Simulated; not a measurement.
Results of a calculation; reference values are marked as such.
Nd II, configuration [Xe] 4f5 (not the ground configuration).

Level of theory: scalar-relativistic Kohn-Sham, PBEsol, spin-polarised, spherical densities, finite nucleus; open shells are filled with parallel spins first (spin-orbit coupling, left out, can overturn this in heavy ions); Fermi nuclear charge, rms radius 4.9123 fm (a radial shooting solver on a logarithmic mesh with Libxc functionals).

Energy parts (eV):
total: -261767.06
kinetic: 278549.05
electron-nucleus: -635866.22
Hartree: 101507.39
exchange-correlation: -5957.28

Orbitals (lengths in bohr, moments of r in powers of bohr; <r^-3> diverges for s and p1/2; r(max) is where P^2 peaks):
| orbital | occ. | eigenvalue (eV) | <r^2> | r(max) | <r^-3> |
|---|---|---|---|---|---|
| 1s up | 1 | -43378.16 | 0.0007604 | 0.01510 | - |
| 1s down | 1 | -43378.16 | 0.0007604 | 0.01510 | - |
| 2s up | 1 | -7015.768 | 0.01204 | 0.08553 | - |
| 2s down | 1 | -7015.753 | 0.01204 | 0.08553 | - |
| 2p up | 3 | -6273.038 | 0.009627 | 0.06893 | 9012 |
| 2p down | 3 | -6273.029 | 0.009626 | 0.06893 | 9012 |
| 3s up | 1 | -1521.051 | 0.08114 | 0.2439 | - |
| 3s down | 1 | -1519.884 | 0.08106 | 0.2438 | - |
| 3p up | 3 | -1286.760 | 0.08117 | 0.2388 | 1833 |
| 3p down | 3 | -1285.600 | 0.08107 | 0.2387 | 1836 |
| 3d up | 5 | -961.2857 | 0.06887 | 0.1960 | 250.4 |
| 3d down | 5 | -960.3858 | 0.06875 | 0.1960 | 250.8 |
| 4s up | 1 | -302.6463 | 0.4176 | 0.5655 | - |
| 4s down | 1 | -299.5160 | 0.4171 | 0.5652 | - |
| 4p up | 3 | -226.0110 | 0.4726 | 0.5904 | 398.1 |
| 4p down | 3 | -222.8494 | 0.4721 | 0.5901 | 398.4 |
| 4d up | 5 | -117.1080 | 0.5856 | 0.6197 | 44.58 |
| 4d down | 5 | -113.9048 | 0.5856 | 0.6191 | 44.61 |
| 4f up | 5 | -3.3367 | 2.774 | 0.6729 | 4.322 |
| 5s up | 1 | -42.9317 | 2.498 | 1.327 | - |
| 5s down | 1 | -40.7211 | 2.558 | 1.337 | - |
| 5p up | 3 | -24.9634 | 3.534 | 1.515 | 51.15 |
| 5p down | 3 | -23.2047 | 3.659 | 1.533 | 48.47 |

The highest occupied level is 4f up at -3.337 eV. The electron density at the nucleus is 4.717e+05 e/bohr^3 (large components only). The spin density at the nucleus is -0.301 e/bohr^3 (1s 0.013, 2s -0.332, 3s -6.262, 4s -0.710, 5s 6.990). The density falls to 0.001 e/bohr^3 at r = 3.94 bohr. Summed over all electrons, <r^2> = 51.45 bohr^2, which gives a Langevin (diamagnetic) susceptibility term of -40.7 x 10^-6 cm^3/mol.

The calculation behind this took 0.32 s (wall time) on one thread (processor not recorded).
